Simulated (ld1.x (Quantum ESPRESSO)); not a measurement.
**Te (Z = 52): what ld1.x (Quantum ESPRESSO) 7.5 does with a changed input**

Command:

```bash
ld1.x < Te.in > Te.out
```

Input:

```
&input
   title='Te', zed=52., rel=1, dft='PBE', iswitch=3,
   config='[Kr] 4d10 5s1.5 5p4.5 5d-2',
   nld=3, rlderiv=1.95, eminld=-3.0, emaxld=5.0, deld=0.02
 /
 &inputp
   pseudotype=2, tm=.true., lloc=1,
   nlcc=.false.,
   file_pseudopw='Te.UPF', file_wfcaegen='ae.wfc', file_wfcncgen='nc.wfc', file_beta='beta', file_chi='chi'
 /
2
5S  1  0   1.50   0.00  1.60  1.60  0.0
5D  3  2  -2.00  -0.15  1.40  1.40  0.0
5P  2  1   4.50   0.00  1.80  1.80  0.0
 &test
   configts(1)='5s1.5 5p4.5'
 /
```

This is an input that runs to its end, with one change: count of waves off by -1. The unchanged file is no sound one. Note: ghost state, extra bound levels that the all-electron valence spectrum of the same l lacks: s at -7.4 eV. A true bound ghost makes a file unfit for plane-wave use.

Task: How does the run end?

Result: The program refuses the input: "ld1_setup: mismatch between lloc and l of the wavefunction chosen for local potential".

```
Program LD1 v.7.5

 %%%%%%%%%%%%%%%%%%%%%%%%%%%%%%%%%%%%%%%%%%%%%%%%%%%%%%%%%%%%%%%%%%%%%%%%%%%%%%
     Error in routine ld1_setup (2):
     mismatch between lloc and l of the wavefunction chosen for local potential
 %%%%%%%%%%%%%%%%%%%%%%%%%%%%%%%%%%%%%%%%%%%%%%%%%%%%%%%%%%%%%%%%%%%%%%%%%%%%%%

     stopping ...
```
